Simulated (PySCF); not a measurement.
Isomers of C3H3FN2S.

All values: PBE0/pcSseg-1 (PySCF) at GFN2-xTB geometries, gas phase, one conformer each.

(1) Rank by HOMO energy, highest first.
A. `s1c(F)nc(n1)C`
B. `[N:1]#[C:2][C@@H:3]([F:4])[C:5]([NH2:6])=[S:7]` with C2–C3–C5–N6 -95°, C3–C5–N6–H -5° and 180°
C. `NC1=CSN=C1F`
D. `[F:1][CH2:2][c:3]1[n:4][cH:5][n:6][s:7]1` with F1–C2–C3–N4 180°
E. `[F:1][CH2:2][c:3]1[n:4][cH:5][s:6][n:7]1` with F1–C2–C3–N4 86°

(2) Rank by the highest IAO charge on any atom, lowest value first.
A. `Nc1csnc1F`
B. `Cc1nsc(F)n1`
C. `[F:1][CH2:2][c:3]1[n:4][cH:5][n:6][s:7]1` with F1–C2–C3–N4 180°
D. `[N:1]#[C:2][C@@H:3]([F:4])[C:5]([NH2:6])=[S:7]` with C2–C3–C5–N6 -95°, C3–C5–N6–H -5° and 180°

(3) Rank by LUMO energy, lowest first.
A. `Cc1nsc(F)n1`
B. `[F:1][CH2:2][c:3]1[n:4][cH:5][n:6][s:7]1` with F1–C2–C3–N4 180°
C. `[F:1][CH2:2][c:3]1[n:4][cH:5][s:6][n:7]1` with F1–C2–C3–N4 86°
D. `[N:1]#[C:2][C@@H:3]([F:4])[C:5]([NH2:6])=[S:7]` with C2–C3–C5–N6 -95°, C3–C5–N6–H -5° and 180°
E. `Nc1csnc1F`

## Answers

(1) C (-6.43 eV), B (-7.00 eV), A (-7.90 eV), D (-8.13 eV), E (-8.39 eV).

(2) D (+0.305 e), B (+0.453 e), C (+0.494 e), A (+0.517 e).

(3) D (-1.90 eV), C (-1.67 eV), B (-1.47 eV), A (-1.15 eV), E (-0.77 eV).

All values together:

```csv
SMILES,μ (D),HOMO (eV),LUMO (eV),lowest IAO charge (e),highest IAO charge (e),lowest Hirshfeld charge (e),highest Hirshfeld charge (e)
FCc1ncsn1,2.76,-8.39,-1.67,-0.460 (N),+0.498 (S),-0.193 (N),+0.190 (S)
FCc1ncns1,1.57,-8.13,-1.47,-0.466 (N),+0.494 (S),-0.203 (N),+0.180 (S)
Cc1nsc(F)n1,0.31,-7.90,-1.15,-0.485 (N),+0.453 (S),-0.210 (N),+0.160 (S)
Nc1csnc1F,4.05,-6.43,-0.77,-0.513 (N),+0.517 (S),-0.219 (N),+0.160 (S)
N#C[C@@H](F)C(N)=S,4.04,-7.00,-1.90,-0.423 (N),+0.305 (H),-0.196 (S),+0.152 (H)
```

Conformers: `[F:1][CH2:2][c:3]1[n:4][cH:5][s:6][n:7]1` with F1–C2–C3–N4 86°; `[F:1][CH2:2][c:3]1[n:4][cH:5][n:6][s:7]1` with F1–C2–C3–N4 180°; `[N:1]#[C:2][C@@H:3]([F:4])[C:5]([NH2:6])=[S:7]` with C2–C3–C5–N6 -95°, C3–C5–N6–H -5° and 180°.

Cost: 5 timed runs behind this (PBE0/pcSseg-1 NMR shielding; inputs of 10 atoms) took 10 to 24 s of wall time each (median 14 s), on one thread of various Arm Neoverse and Intel Xeon processors (where recorded). Some hosts were shared with other jobs.
